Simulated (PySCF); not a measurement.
**A series of derivatives of CC(Cl)C=CO[SiH3]**

Parent skeleton `[CH3:1][CH:2]([Cl:3])[CH:4]=[CH:5][O:6][SiH3:7]`; one hydrogen on atom 4 is replaced by X. Hydrogens on one atom are averaged.

- PBE0/pcSseg-1 with gauge-including orbitals
- structure optimised with GFN2-xTB
- code: PySCF 2.14
- rapidly exchanging positions averaged, gas phase, non-relativistic Hamiltonian, single conformer

Shifts are taken against calculated references (same method and geometry level): 13C (186.93 ppm), 29Si (349.16 ppm), 1H (31.72 ppm) against TMS; 35Cl (949.78 ppm) vs HCl; 17O (336.08 ppm) against H2O.

Question: Order these by the shift of C1, most shielded first.
A. X = CHCl2
B. X = COCH3
C. X = OSiH3

Answer: C (22.8 ppm), B (24.8 ppm), A (27.9 ppm).

Question: Order these by the shift of C2, most shielded first.
A. X = COCH3
B. X = OSiH3
C. X = CHCl2

Answer: A (54.5 ppm), C (57.3 ppm), B (61.2 ppm).

Question: Order these by the shift of C5, most shielded first.
A. X = COCH3
B. X = CHCl2
C. X = OSiH3

Answer: C (134.5 ppm), B (153.9 ppm), A (163.8 ppm).

Experimental scales use liquid or dissolved standards, which lie at an offset from isolated H2O (liquid H2O: subtract about 36 ppm).

Time and hardware: 3 timed runs behind this (PBE0/pcSseg-1 NMR shielding; inputs of 19 to 21 atoms) took 2.8 min of wall time each, on one thread of Intel Xeon at 2.5 GHz. The hosts were shared with other jobs, which can slow a run.
